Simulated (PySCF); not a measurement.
# Structure elucidation problem

The spectra below were simulated for a compound C$_{4}$H$_{9}$NOSi$_{2}$.

1H NMR (500 MHz, computed): δ 6.64 (m, 1H), 6.60 (m, 1H), 6.26 (m, 1H), 4.98 (s, 3H), 4.70 (m, 1H), 4.49 (m, 1H), 4.23 (m, 1H).

13C{1H} NMR (computed): δ 146.7, 135.9, 123.5, 51.0.

Theory: NMR shieldings at PBE0/pcSseg-1/GIAO, GFN2-xTB geometry, in PySCF 2.14.0 with density-fitted response routines (rapidly exchanging positions averaged, non-relativistic, gas phase, one conformer).

Shifts are taken against calculated references (same method and geometry level): TMS for 1H (31.72 ppm), 13C (186.93 ppm).

**Question.** Which candidate is it?
A. C=C[SiH2][C@@H](C#N)O[SiH3]
B. C#C[Si@](N)(C=C)[SiH2]O
C. N#C[C@H]1C[Si@@H](O[SiH3])C1

**Answer.** A. 

The formula gives 3 degrees of unsaturation (no ring in the answer). 4 carbon signals for 4 carbons: no two carbons are equivalent. Carbon types of the structure: 1 × C, 2 × CH, 1 × CH2, leaving 5 H on heteroatoms. δC 146.7: terminal =CH2 carbon; the olefinic region. δC 135.9: alkene CH; as expected for a trigonal carbon in a double bond. δC 123.5: nitrile carbon; C≡N carbons fall here, among the sp2 signals but without a proton. δC 51.0: sp3 CH bonded to O and Si, α to a nitrile; the inductive effect lowers its shielding. δH 4.23: hydrogen on an sp3 CH bonded to O and Si, α to a nitrile; its carbon carries O, hence the downfield position.

The others: C#C[Si@](N)(C=C)[SiH2]O would give 6 signals for carbon-bound and other non-exchanging H, not 7; N#C[C@H]1C[Si@@H](O[SiH3])C1 would give 3 carbon signals, not 4.

Shifts are as computed. Against solution values, carbons near 30 ppm lie about +3 ppm off and those near 130 ppm about +5 ppm. Of 1211 compounds with measured shifts, 218 miss one by over three times the rms of a fit or turn the order of signals round; such compounds aren't used in these exercises. No couplings were computed; multiplicities are counted from neighbouring protons, with m where these are inequivalent, close in shift, in a saturated or five-membered ring or joined by F or P, and br s for small geminal =CH2 splittings.

Timing: 3 timed runs behind this (PBE0/pcSseg-1 NMR shielding; inputs of 17 atoms) took 38 to 64 s of wall time each, on one thread of various Arm Neoverse and Intel Xeon processors. The hosts were shared, so the times are rough.
